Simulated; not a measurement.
`BOC[SiH3]` + `[AlH]1[SiH2][S]1` → `[SiH3][SiH]1[AlH][S]1` + `BOC` at 500 K and 1 bar (formal exchange of groups at the Si–C bond).

Gas-phase electronic energies from the program, PBE0-D4/def2-TZVP geometries. CCSD(T)/CBS is the MP2 limit (def2-TZVPP, def2-QZVPP) plus CCSD(T) − MP2 in def2-TZVPP, frozen cores. One conformer a species, not always the lowest.

| species | CCSD(T)/CBS energy (Eh) | H − E (kJ/mol) | S (J/(mol·K)) |
| --- | --- | --- | --- |
| `BOC[SiH3]` | -431.31867 | 249.3 | 384.3 |
| `[AlH]1[SiH2][S]1` | -930.69501 | 100.6 | 340.8 |
| `[SiH3][SiH]1[AlH][S]1` | -1220.97997 | 162.0 | 428.1 |
| `BOC` | -141.04597 | 196.3 | 305.9 |

H − E and S are ideal-gas, rigid-rotor, harmonic terms from PBE0-D4/def2-TZVP, for one conformer and one mirror image of each species. 1 Eh = 2625.50 kJ/mol, R = 8.31446 J/(mol·K).

By hand: ΔE, ΔH, ΔS and ΔG.

ΔE = (-1220.97997) + (-141.04597) − (-431.31867) − (-930.69501) = -0.01226 Eh = -32.2 kJ/mol. Δ(H − E) = 162.0 + 196.3 − 249.3 − 100.6 = 8.4, so ΔH = -23.8 kJ/mol. ΔS = 428.1 + 305.9 − 384.3 − 340.8 = 8.9 J/(mol·K). ΔG = -23.8 − 500 × (8.9)/1000 = -28.2 kJ/mol.

By hand: the equilibrium constant, and the temperature at which ΔG would vanish if ΔH and ΔS stayed fixed.

log₁₀ K = −ΔG/(RT ln 10) = 2.9. ΔH and −TΔS have one sign here, so there is no such temperature.

The number of gas molecules stays the same, so ΔS is small and ΔH decides. A doubt of 5 kJ/mol in ΔE shifts log₁₀ K by 0.5 here. Other conformers and mirror images would add mixing entropy, several J/(mol·K) or more a flexible species. These are equilibria of isolated gas molecules and say nothing of rates. Largest T1 diagnostic: 0.015 (customary marks: 0.02 for closed shells, 0.045 for open ones).

ΔS is within the doubt of such terms, so its sign, and with it that verdict, could turn.

Wall-clock times of runs on species here (6 to 11 atoms): PBE0-D4/def2-TZVPP single point (4 runs), 1 to 6 s each; MP2/def2-QZVPP single point (4 runs), 5 to 30 s each; PBE0-D4/def2-TZVP relaxation (4 runs), 6 to 48 s each; CCSD(T)/def2-TZVPP single point (4 runs), 11 s to 7.7 min each; PBE0-D4/def2-TZVP vibrational analysis (4 runs), 28 s to 3.4 min each. They ran on 2 to 4 threads of Arm Neoverse V1. The hosts were shared with other jobs. The program was a development build.
